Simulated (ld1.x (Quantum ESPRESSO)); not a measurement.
## How hard is this Hf (Z = 72) TM potential?

```json
{"Element": "hafnium (Hf)", "Generator": "ld1.x (Quantum ESPRESSO) 7.5", "Type": "norm-conserving Troullier–Martins (Kleinman–Bylander form)", "Functional": "PBE", "Relativity": "scalar-relativistic", "Frozen core": "[Kr] 4d10 4f14", "Valence charge": "12", "Reference configuration": "5s2 5p6 5d2 6s2 6p0", "Partial waves": "5s (bound): rc 1.35 bohr; 5p (bound): rc 1.75 bohr; 5d (bound): rc 2.05 bohr; 5f channel at -0.15 Ry: rc 1.70 bohr", "Local potential": "all-electron potential smoothed inside 1.50 bohr (lloc = -1)", "Core correction": "none"}
```

Occupied shells without a wave of their own: 6s. They enter only through the test configuration that unscreens the potential.

The pseudo-atom Hamiltonian at the reference potential is diagonalised in spherical Bessel functions j_l(qr) that vanish at 20 bohr, with q² up to the cutoff. All-electron valence levels (Ry): 5s -4.9256, 6s -0.3754, 5p -2.6146, 6p -0.1026, 5d -0.1976.

Question: How do the lowest levels (Ry) of each channel move with the cutoff, and are there ghosts?

Answer:

| cutoff (Ry) | s #1 | s #2 | p #1 | p #2 | d #1 | d #2 | f #1 | f #2 | Σ f·Δε (mRy) |
| --- | --- | --- | --- | --- | --- | --- | --- | --- | --- |
| 8 | -4.4015 | -0.3454 | -2.2497 | -0.0780 | -0.0692 | 0.0621 | 0.1026 | 0.2175 | 3569.2 |
| 12 | -4.4473 | -0.3472 | -2.5386 | -0.0972 | -0.1414 | 0.0564 | 0.1026 | 0.2174 | 1596.1 |
| 18 | -4.6479 | -0.3580 | -2.6014 | -0.1038 | -0.1872 | 0.0541 | 0.1026 | 0.2174 | 705.1 |
| 30 | -4.8643 | -0.3751 | -2.6078 | -0.1042 | -0.1974 | 0.0537 | 0.1026 | 0.2174 | 179.0 |
| 40 | -4.8981 | -0.3777 | -2.6133 | -0.1043 | -0.1976 | 0.0537 | 0.1026 | 0.2174 | 72.9 |
| 50 | -4.9000 | -0.3782 | -2.6142 | -0.1043 | -0.1976 | 0.0537 | 0.1026 | 0.2174 | 62.8 |
| 60 | -4.9083 | -0.3798 | -2.6142 | -0.1043 | -0.1976 | 0.0537 | 0.1026 | 0.2174 | 42.9 |
| 80 | -4.9220 | -0.3823 | -2.6146 | -0.1043 | -0.1976 | 0.0537 | 0.1026 | 0.2174 | 8.6 |
| 110 | -4.9242 | -0.3827 | -2.6146 | -0.1043 | -0.1976 | 0.0537 | 0.1026 | 0.2173 | 3.1 |
| 140 | -4.9253 | -0.3828 | -2.6146 | -0.1043 | -0.1976 | 0.0537 | 0.1026 | 0.2171 | 0.7 |
| 180 | -4.9255 | -0.3829 | -2.6146 | -0.1043 | -0.1976 | 0.0537 | -1.1089 | 0.1026 | 0.2 |
| 400 | -4.9256 | -0.3829 | -2.6146 | -0.1043 | -0.1976 | 0.0537 | -1.7656 | 0.1026 | 0.0 |

Result: ghost state, extra bound levels that the all-electron valence spectrum of the same l lacks: f at -24.0 eV (a true bound ghost makes a file unfit for plane-wave use); 10 mRy is reached at 80 Ry and 1 mRy at 140 Ry.

Its largest configuration-test error is -682 meV.

Time and hardware: the run behind this needed 2.6 s of wall time on one thread (processor not recorded).
